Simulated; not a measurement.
Reaction (substitution at a C–C bond): `CBC(C)N` + `N[Si](O)(F)Cl` → `CN[Si](O)(F)Cl` + `CBCN`

Calculated with an electronic-structure code (gas phase, PBE0-D4/def2-TZVP geometries, no zero-point term in ΔE). CBS: MP2 limit from def2 TZ/QZ plus the TZ coupled-cluster correction, frozen cores. DFT in def2-TZVPP. B3LYP here is the variant with VWN-RPA as its local correlation; programs differ in this. Each species was taken in one conformer, which may not be the lowest.

```
             level  ΔE (kJ/mol)  difference from CCSD(T)/CBS
            PBE-D4         38.5                         -6.2
         r2SCAN-D4         42.0                         -2.7
          B3LYP-D4         37.0                         -7.7
           ωB97X-V         39.5                         -5.2
            B2PLYP         39.8                         -4.9
            r2SCAN         41.8                         -2.9
              PBE0         38.9                         -5.8
     HF/def2-TZVPP         34.5                        -10.2
SCS-MP2/def2-TZVPP         43.1                         -1.6
   CCSD/def2-TZVPP         42.5                         -2.2
CCSD(T)/def2-TZVPP         43.7                         -1.0
     HF/def2-QZVPP         34.2                        -10.5
SCS-MP2/def2-QZVPP         43.7                         -1.0
      HF/CBS(def2)         34.2                        -10.5
     MP2/CBS(def2)         48.4                          3.7
    CCSD/CBS(def2)         43.5                         -1.2
       CCSD(T)/CBS         44.7                            0
```

Largest T1 diagnostic among the species: 0.010.

In def2-TZVPP, CCSD(T) changes the Hartree–Fock value by +9.2 kJ/mol (the triples alone add +1.2 kJ/mol) and MP2 changes it by +12.8 kJ/mol.

CCSD(T)/CBS has its own doubt, a few kJ/mol and more with outer-core shells, so smaller differences from it don't rank the levels.

Wall times of runs on species here (8 to 15 atoms): PBE-D4/def2-TZVPP single point (4 runs), 2.7 to 3.4 s each; B3LYP-D4/def2-TZVPP single point (4 runs), 5.5 to 7.5 s each; r2SCAN-D4/def2-TZVPP single point (4 runs), 5.5 to 6 s each; MP2/def2-QZVPP single point (4 runs), 19 to 38 s each; PBE0-D4/def2-TZVP relaxation (4 runs), 47 to 59 s each; CCSD(T)/def2-TZVPP single point (4 runs), 2.2 to 15 min each. They ran on 2 to 4 threads of various AMD EPYC and Arm Neoverse processors. The hosts were shared with other jobs. The program was a development build.
